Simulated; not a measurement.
Two structures of CH6ClGaO, closed shell, reached by relaxing down either side of one saddle point (PBE0-D4/def2-TZVP). Energies are electronic, without zero-point energy. Basis: def2-TZVPP and def2-QZVPP; cores frozen in the correlated methods. Filled d shells of the heavier atoms are correlated. The def2 sets are not built for correlating such inner shells, so the correlated values are less sure here. Extrapolation: Hartree–Fock as exp(−7.88 √X), correlation as X^−2.97. First:

Ga1  (-0.312, -0.065, -0.644)
O2  (0.807, 0.787, -1.734)
C3  (0.246, -1.453, 0.591)
Cl4  (-2.374, 0.529, -0.875)
H5  (0.458, 2.003, 1.098)
H6  (-0.233, 1.941, 1.380)
H7  (0.369, 1.429, -2.299)
H8  (1.333, -1.479, 0.667)
H9  (-0.185, -1.269, 1.576)
H10  (-0.110, -2.423, 0.240)
(Å)

Second:

```
10
angstrom
Ga -0.4715 0.3694 0.4653
O 0.7663 1.1523 -1.1318
C 0.2009 -1.4516 0.7035
Cl -2.1889 0.5054 -0.9380
H 1.0256 2.0643 -0.9611
H -0.3903 1.6048 1.4268
H 0.0819 1.1868 -1.8183
H 1.2065 -1.4490 1.1288
H -0.4528 -2.0082 1.3789
H 0.2221 -1.9743 -0.2541
```

(1) Which bonds change from the first to the second?

(2) Give the saddle point's structure and its height above each. (Judge from chemistry; the value comes from the calculation.)

T1 diagnostic: at most 0.013.

Answers

(1) CH₄ClGaO ([CH3][Ga]([OH])[Cl]) + H₂ → CH₄ClGa ([CH3][GaH][Cl]) + H₂O (still joined by a long Ga–O bond); bonds formed: Ga1–H6, O2–H5; bonds broken: H5–H6; bonds weakened to dative contacts: Ga1–O2.

(2) By the calculation: 1.122 eV above the first and 1.253 eV above the second (CCSD(T) at an estimated basis limit (MP2 extrapolated from triple and quadruple zeta, plus CCSD(T) − MP2 in triple zeta)).
```xyz
10
angstrom
Ga -0.4253 0.1673 -0.0840
O 0.7980 1.1940 -1.1965
C 0.1969 -1.4942 0.7091
Cl -2.4247 0.5058 -0.8206
H 0.4930 1.7605 -0.0623
H 0.0442 1.6874 0.8286
H 0.3765 1.6285 -1.9456
H 1.2412 -1.4003 1.0081
H -0.4059 -1.7467 1.5824
H 0.1060 -2.3023 -0.0192
```

Labels in which every atom is bracketed show which atoms are joined, not bond orders.

For scale, one of the runs: CCSD(T)/def2-TZVPP, 236 basis functions, launched by `dft run in.yaml --threads 8 --pin off --events-out ev --progress --plain --max-ram 19148MiB`. The run took 25 s on 8 CPU threads of an Intel Xeon 6975P-C (shared host), with 4.7 GiB of host memory at its peak.
